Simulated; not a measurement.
Program: an electronic-structure code.

The input (input.yaml):

```yaml
crystal:
  periodic: [false, false, false]
  atoms:
    - { symbol: Si, position_ang: [-0.007173, -0.013004, 0.018315] }
    - { symbol: Cl, position_ang: [0.007617, 0.013037, 2.048989] }
    - { symbol: F, position_ang: [1.490278, 0.014056, -0.501052] }
    - { symbol: F, position_ang: [-0.732381, 1.297312, -0.501292] }
    - { symbol: H, position_ang: [-0.695541, -1.205401, -0.480159] }
basis:
  gaussian: { orbitals: "6-31G*" }
hamiltonian:
  xc: cam_b3lyp
  dispersion: d4
md:
  timestep: 1.0
  n_steps: 25
  ensemble: nve
  temperature: 1500.0
  initial_velocities: maxwell_boltzmann
  seed: 689615
  temperature_schedule: [{ n_steps: 10, end_temperature: 100.0 }]
```

Launched with:

```bash
$ dft run input.yaml --threads 2 --pin off --max-ram 3072MiB --backend cpu --events-out ev --progress --plain --runs-dir out
```

Task: Does this input run?

Result: The input was rejected before any iteration.

```
Error: invalid value for `md.temperature_schedule`: only applies to ensemble: nvt_langevin, nvt_nose_hoover or npt_langevin, whose set-point it moves — drop it or switch ensemble
```

Run time: the CAM-B3LYP-D4/6-31G* dynamics run behind this (5 atoms in its input) lasted 0.03 s of wall time on 2 threads of Arm Neoverse V1. The host was shared with other jobs. The program was a development build.
